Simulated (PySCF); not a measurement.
Atomic charges against the basis set

C3H9NSi.
Geometry (PBE0-D3(BJ)/def2-SVP, Å), atoms numbered from 1 in this order:
```
atom  x, y, z in Å
C1    -2.6749    0.1648    0.1317
C2    -1.4931    0.4704   -0.4043
C3    -0.3074   -0.4455   -0.4366
N4     0.8557    0.1691    0.1643
Si5    2.4868   -0.0622   -0.3650
H6    -2.8553   -0.8132    0.5912
H7    -3.5078    0.8728    0.1276
H8    -1.3283    1.4609   -0.8461
H9    -0.0638   -0.6737   -1.4909
H10   -0.5794   -1.4141    0.0296
H11    0.6947    0.4920    1.1122
H12    3.0892   -1.4066   -0.0649
H13    3.3301    0.9692    0.3102
H14    2.5281    0.1062   -1.8509
```

PBE0 throughout (PySCF), one geometry, spherical d and f functions. Isolated species at its PBE0-D3(BJ)/def2-SVP geometry (one conformer only). The first 7 of 11 kinds of atom are listed.

Mulliken charges (e):

```json
{"basis": "STO-3G", "functions": "38", "C1": "-0.176", "C2": "-0.079", "C3": "-0.069", "N4": "-0.503", "Si5": "+0.653", "H6": "+0.077", "H7": "+0.080"}
{"basis": "6-31G", "functions": "67", "C1": "-0.363", "C2": "-0.075", "C3": "-0.190", "N4": "-0.897", "Si5": "+0.720", "H6": "+0.155", "H7": "+0.161"}
{"basis": "pcSseg-0", "functions": "67", "C1": "-0.411", "C2": "-0.245", "C3": "-0.238", "N4": "-1.027", "Si5": "+0.712", "H6": "+0.214", "H7": "+0.222"}
{"basis": "6-31G*", "functions": "92", "C1": "-0.398", "C2": "-0.085", "C3": "-0.221", "N4": "-0.730", "Si5": "+0.476", "H6": "+0.167", "H7": "+0.174"}
{"basis": "cc-pVDZ", "functions": "119", "C1": "-0.032", "C2": "-0.136", "C3": "+0.120", "N4": "-0.350", "Si5": "+0.306", "H6": "+0.036", "H7": "+0.047"}
{"basis": "def2-SVP", "functions": "119", "C1": "-0.082", "C2": "-0.140", "C3": "+0.177", "N4": "-0.476", "Si5": "+0.450", "H6": "+0.046", "H7": "+0.054"}
{"basis": "6-311+G(2d,p)", "functions": "197", "C1": "-0.371", "C2": "+0.195", "C3": "-0.456", "N4": "-0.594", "Si5": "+0.618", "H6": "+0.114", "H7": "+0.122"}
{"basis": "aug-cc-pVDZ", "functions": "200", "C1": "+0.318", "C2": "+1.107", "C3": "+0.815", "N4": "-0.360", "Si5": "-0.474", "H6": "-0.408", "H7": "-0.377"}
{"basis": "def2-TZVP", "functions": "215", "C1": "-0.275", "C2": "-0.159", "C3": "-0.053", "N4": "-0.435", "Si5": "+0.233", "H6": "+0.123", "H7": "+0.130"}
{"basis": "IGLO-III", "functions": "274", "C1": "-0.244", "C2": "-0.075", "C3": "-0.208", "N4": "-0.454", "Si5": "+0.813", "H6": "+0.092", "H7": "+0.112"}
{"basis": "cc-pVTZ", "functions": "280", "C1": "-0.277", "C2": "-0.128", "C3": "-0.035", "N4": "-0.265", "Si5": "+0.183", "H6": "+0.112", "H7": "+0.123"}
{"basis": "pcSseg-2", "functions": "313", "C1": "-0.096", "C2": "-0.148", "C3": "+0.218", "N4": "-0.591", "Si5": "+0.689", "H6": "+0.049", "H7": "+0.063"}
```

IAO charges (e):

| basis | functions | C1 | C2 | C3 | N4 | Si5 | H6 | H7 |
| --- | --- | --- | --- | --- | --- | --- | --- | --- |
| STO-3G | 38 | -0.271 | -0.142 | -0.182 | -0.558 | +0.726 | +0.128 | +0.134 |
| 6-31G | 67 | -0.323 | -0.135 | -0.159 | -0.635 | +0.572 | +0.144 | +0.154 |
| pcSseg-0 | 67 | -0.308 | -0.141 | -0.154 | -0.630 | +0.575 | +0.139 | +0.149 |
| 6-31G* | 92 | -0.310 | -0.135 | -0.138 | -0.664 | +0.709 | +0.139 | +0.148 |
| cc-pVDZ | 119 | -0.315 | -0.135 | -0.138 | -0.660 | +0.701 | +0.140 | +0.150 |
| def2-SVP | 119 | -0.307 | -0.131 | -0.135 | -0.656 | +0.721 | +0.136 | +0.146 |
| 6-311+G(2d,p) | 197 | -0.328 | -0.139 | -0.145 | -0.690 | +0.739 | +0.145 | +0.155 |
| aug-cc-pVDZ | 200 | -0.328 | -0.138 | -0.143 | -0.678 | +0.704 | +0.145 | +0.155 |
| def2-TZVP | 215 | -0.328 | -0.138 | -0.143 | -0.689 | +0.750 | +0.145 | +0.155 |
| IGLO-III | 274 | -0.329 | -0.139 | -0.145 | -0.692 | +0.748 | +0.146 | +0.156 |
| cc-pVTZ | 280 | -0.327 | -0.138 | -0.144 | -0.684 | +0.734 | +0.145 | +0.155 |
| pcSseg-2 | 313 | -0.328 | -0.138 | -0.144 | -0.690 | +0.748 | +0.145 | +0.155 |

Hirshfeld charges (e):

| basis | functions | C1 | C2 | C3 | N4 | Si5 | H6 | H7 |
| --- | --- | --- | --- | --- | --- | --- | --- | --- |
| STO-3G | 38 | -0.070 | -0.030 | +0.051 | -0.281 | +0.418 | +0.024 | +0.026 |
| 6-31G | 67 | -0.107 | -0.039 | -0.003 | -0.256 | +0.324 | +0.041 | +0.046 |
| pcSseg-0 | 67 | -0.101 | -0.036 | -0.008 | -0.240 | +0.348 | +0.040 | +0.044 |
| 6-31G* | 92 | -0.105 | -0.042 | -0.005 | -0.241 | +0.310 | +0.042 | +0.046 |
| cc-pVDZ | 119 | -0.104 | -0.042 | -0.016 | -0.228 | +0.328 | +0.041 | +0.046 |
| def2-SVP | 119 | -0.105 | -0.042 | -0.017 | -0.229 | +0.335 | +0.042 | +0.046 |
| 6-311+G(2d,p) | 197 | -0.106 | -0.049 | -0.028 | -0.250 | +0.342 | +0.045 | +0.048 |
| aug-cc-pVDZ | 200 | -0.108 | -0.049 | -0.031 | -0.251 | +0.340 | +0.046 | +0.049 |
| def2-TZVP | 215 | -0.108 | -0.047 | -0.027 | -0.245 | +0.334 | +0.045 | +0.048 |
| IGLO-III | 274 | -0.108 | -0.048 | -0.031 | -0.246 | +0.332 | +0.045 | +0.049 |
| cc-pVTZ | 280 | -0.108 | -0.045 | -0.025 | -0.242 | +0.332 | +0.044 | +0.048 |
| pcSseg-2 | 313 | -0.108 | -0.046 | -0.031 | -0.250 | +0.342 | +0.045 | +0.049 |

Which scheme is steadiest as the basis changes?

Largest range over the bases for any column: Hirshfeld 0.11 e, IAO 0.18 e, Mulliken 1.35 e. Hirshfeld charges move least and Mulliken charges most, counted in e. Without the minimal STO-3G basis the ranges are Hirshfeld 0.04, IAO 0.18, Mulliken 1.35 e.

How much do the charges still move between the two largest bases, cc-pVTZ and pcSseg-2?

At most, over all atoms: Mulliken 0.506 e, IAO 0.014 e, Hirshfeld 0.010 e.

What do the same runs give for the total energy, the frontier levels and the dipole moment?

```
        basis  energy (Eh)  HOMO (eV)  LUMO (eV)  μ (D)
       STO-3G    -458.1278      -3.36       3.62   0.47
        6-31G    -463.5136      -6.38       0.41   0.79
     pcSseg-0    -462.8743      -6.54       0.22   0.81
       6-31G*    -463.5936      -6.57       0.39   0.98
      cc-pVDZ    -463.6237      -6.64       0.22   0.92
     def2-SVP    -463.4044      -6.71       0.19   0.94
6-311+G(2d,p)    -463.6823      -6.85      -0.22   0.91
  aug-cc-pVDZ    -463.6374      -6.80      -0.25   0.86
    def2-TZVP    -463.6974      -6.84      -0.07   0.93
     IGLO-III    -463.7029      -6.84      -0.12   0.90
      cc-pVTZ    -463.6951      -6.81       0.00   0.93
     pcSseg-2    -463.7060      -6.87      -0.15   0.87
```

The dipole is fixed by the density alone, so its range of 0.51 D shows that the density itself changes with the basis, not only its division among atoms.

Time and hardware: 12 timed runs behind this (inputs of 14 atoms) took 2.4 to 44 s of wall time each (median 14 s), on one thread of Arm Neoverse V2. Of these: PBE0/STO-3G NMR shielding, 2.4 s; PBE0/pcSseg-0 NMR shielding, 4.8 s; PBE0/def2-SVP NMR shielding, 8.9 s; PBE0/aug-cc-pVDZ NMR shielding, 21 s; PBE0/IGLO-III NMR shielding, 31 s; PBE0/pcSseg-2 NMR shielding, 44 s. This isn't a like-for-like benchmark. The hosts were shared, so the times are rough.
